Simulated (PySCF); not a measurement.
Structure elucidation problem

Molecular formula: C2H8B3N3. Simulated spectra:

1H NMR (600 MHz, computed): δ 6.64 (dd, J = 17.3, 10.4 Hz, 1H), 5.76 (br s, 2H), 5.51 (d, J = 17.3 Hz, 1H), 5.12 (br, 2H), 4.74 (br, 1H), 4.60 (d, J = 10.4 Hz, 1H).

13C{1H} NMR (computed): δ 150.4 (CH), 100.7 (CH2).

[PySCF: B3LYP/pcJ-1 coupling constants (spin–dipole term only in couplings to heteroatoms); GIAO PBE0/pcSseg-1 shieldings; PBE0-D3(BJ)/def2-SVP geometry; non-relativistic Hamiltonian; equivalent nuclei averaged; gas phase; one conformer]

Shifts are taken against calculated references (same method and geometry level): 1H, 13C against TMS.

Deduce the structure.

## Answers


2 carbon signals for 2 carbons: no two carbons are equivalent. Carbon types of the structure: 1 × CH, 1 × CH2, leaving 5 H on heteroatoms. δC 150.4: alkene carbon bearing nitrogen; an sp2 carbon further deshielded by the attached heteroatom. δC 100.7: β carbon of an enol-ether or enamine type C=C; the O or N lone pair pushes π density onto this β carbon and shields it. δH 6.64: hydrogen on an alkene carbon bearing nitrogen; attached to an sp2 carbon and in the plane of the double bond. δH 5.76: hydrogen on a nitrogen bonded to 2 B, in a 6-membered ring; exchangeable; this is the value without hydrogen bonding to other molecules. δH 5.51, 4.60: hydrogen on a β carbon of an enol-ether or enamine type C=C. δH 5.12, 4.74: hydrogen on a boron bonded to 2 N, in a 6-membered ring. The protons at 5.51 and 6.64 share a coupling of 17.3 Hz (vicinal, trans across C=C). The protons at 4.60 and 6.64 share a coupling of 10.4 Hz (vicinal, cis across C=C).

These data were computed for SMILES C=CN1BNBNB1.

The shifts were computed for this structure.

Exchangeable OH/NH protons stand at their gas-phase positions; hydrogen bonding in a real sample shifts them, mostly to higher δ. Hydrogens on boron are broadened and split by 11B (spin 3/2, 80 %) and 10B (spin 3). Splittings below 1 Hz are ignored in the labels, and close J values are merged. Couplings among chemically equivalent protons are left out too, so labels in AA′BB′ or AA′XX′ sets are apparent multiplicities. Unscaled 3J(H,H) at this level run about 10 % above measured values. Shifts are as computed. Against solution values, carbons near 30 ppm lie about +2 ppm off and those near 130 ppm about +5 ppm. Of 1313 compounds with measured shifts, 239 miss one by over three times the rms of a fit or turn the order of signals round; such compounds aren't used in these exercises. Couplings to exchangeable protons are dropped.

Wall time of the runs with 16 atoms in the input: PBE0/pcSseg-1 NMR shielding, 23 s; B3LYP/pcJ-1 indirect spin-spin coupling, 91 s. They ran on one thread of Arm Neoverse V2. The times give a sense of scale, and aren't a controlled comparison. The hosts were shared with other jobs, which can slow a run.
